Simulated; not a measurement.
The praseodymium ion Pr35+, configuration [Ne] 3s2 3p4 3d8 (not the ground configuration).

Calculated with a radial shooting solver on a logarithmic mesh with Libxc functionals: scalar-relativistic Kohn-Sham, exchange-only PBE, spin-polarised, spherical densities, finite nucleus; open shells are filled with parallel spins first (spin-orbit coupling, left out, can overturn this in heavy ions); Fermi nuclear charge, rms radius 4.8919 fm.

Energy parts (eV):
| part | energy |
|---|---|
| total | -227992.51 |
| kinetic | 243322.34 |
| electron-nucleus | -512038.96 |
| Hartree | 45043.86 |
| exchange | -4319.75 |

Orbitals (lengths in bohr, moments of r in powers of bohr):
| orbital | occ. | eigenvalue (eV) | <1/r> | <r> |
|---|---|---|---|---|
| 1s up | 1 | -43459.00 | 64.69 | 0.02409 |
| 1s down | 1 | -43454.22 | 64.70 | 0.02409 |
| 2s up | 1 | -8306.259 | 15.00 | 0.1026 |
| 2s down | 1 | -8296.698 | 15.01 | 0.1025 |
| 2p up | 3 | -7610.039 | 14.17 | 0.09002 |
| 2p down | 3 | -7600.349 | 14.18 | 0.08997 |
| 3s up | 1 | -2867.697 | 5.710 | 0.2610 |
| 3s down | 1 | -2849.582 | 5.695 | 0.2614 |
| 3p up | 3 | -2647.162 | 5.431 | 0.2564 |
| 3p down | 1 | -2628.779 | 5.417 | 0.2570 |
| 3d up | 5 | -2359.063 | 5.173 | 0.2303 |
| 3d down | 3 | -2340.662 | 5.170 | 0.2306 |

The highest occupied level is 3d down at -2340.7 eV. The density falls to 0.001 e/bohr^3 at r = 0.81 bohr. Summed over all electrons, <r^2> = 1.039 bohr^2, which gives a Langevin (diamagnetic) susceptibility term of -0.823 x 10^-6 cm^3/mol. The spin density at the nucleus is -20.61 e/bohr^3 (1s -29.39, 2s -21.23, 3s 30.02). Spin moment in Bohr magnetons: 4. The electron density at the nucleus is 4.326e+05 e/bohr^3 (large components only).

Cost: the run behind this took 0.17 s (wall time) on one thread of Intel Xeon Platinum 8259CL. The host was shared, so the time is rough.
